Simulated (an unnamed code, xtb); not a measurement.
Final energies of CH7FSi2, multiplicity 1 in kcal/mol relative to the start "F[SiH2]C[SiH3]", each level at its own relaxed geometry (xtb for GFN2-xTB, else the unnamed code in def2-TZVP; the unnamed code runs restricted). A star marks a level that ends at another structure (bonds, symmetry or shape) than PBE0. An optimiser finds the nearest stationary point, so a lower structure may exist.

Each isomer stands in the conformation that its start led to.

The structure taken as zero, at PBE0/def2-TZVP:

```xyz
11

C      0.0284     0.7364    -0.1348
Si    -1.5034    -0.1180     0.4627
F     -2.6904     0.9478     0.6291
Si     1.5183    -0.3780    -0.3819
H     -0.1926     1.2317    -1.0868
H      0.2989     1.5184     0.5835
H     -1.2833    -0.7422     1.7907
H     -1.9614    -1.1376    -0.5131
H      1.2154    -1.4317    -1.3867
H      2.6824     0.4127    -0.8603
H      1.8876    -1.0396     0.8976
```
Charge 0, spin multiplicity 1.

Some of these ends are very flat (a mode under 20 cm⁻¹), so their symmetry is not resolved and earns no star.

```json
[
 {"start": "F[SiH2]C[SiH3]", "ends at PBE0 as": "same bonds (Cs)", "GFN2-xTB": "0.0", "PBE": "0.0", "PBE0": "0.0"},
 {"start": "FC([SiH3])[SiH3]", "ends at PBE0 as": "same bonds (Cs)", "GFN2-xTB": "46.8", "PBE": "59.3", "PBE0": "62.0"},
 {"start": "C[SiH2][SiH2]F", "ends at PBE0 as": "same bonds (C1)", "GFN2-xTB": "4.8*", "PBE": "1.5", "PBE0": "2.7"},
 {"start": "C[Si@@H](F)[SiH3]", "ends at PBE0 as": "same bonds (C1)", "GFN2-xTB": "6.5", "PBE": "-1.1", "PBE0": "0.1"},
 {"start": "FC[SiH2][SiH3]", "ends at PBE0 as": "same bonds (C1)", "GFN2-xTB": "51.5", "PBE": "53.4", "PBE0": "56.2"}
]
```

* C[SiH2][SiH2]F, GFN2-xTB: same bonds (C1); against PBE0: another conformation, C–Si–Si–F torsions 175° against 59°.
